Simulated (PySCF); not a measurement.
# Electron correlation in Po(2+) (polonium, charge +2)

[Xe] 4f14 5d10 6s2 6p2, high-spin 3P determinant. All numbers are calculated (PySCF 2.14, a scalar-relativistic core potential, in aug-cc-pwCVDZ-PP with ECP60MDF). Frozen: 5s2 5p6 5d10; 4 electrons correlated.

MP2 pair energies summed by pair of shells (mhartree):

| pair | energy | share (%) |
| --- | --- | --- |
| 6s-6p | -20.77 | 60.8 |
| 6s-6s | -10.18 | 29.8 |
| 6p-6p | -3.22 | 9.4 |

Total MP2 correlation energy: -34.17 mhartree.

Same-spin part -5.86 and opposite-spin part -28.31 mhartree; SCS-MP2 scales them by 1/3 and 6/5 to -35.93 mhartree.

Spin-orbit coupling is strong in this species, so the high-spin LS determinant is a model state.
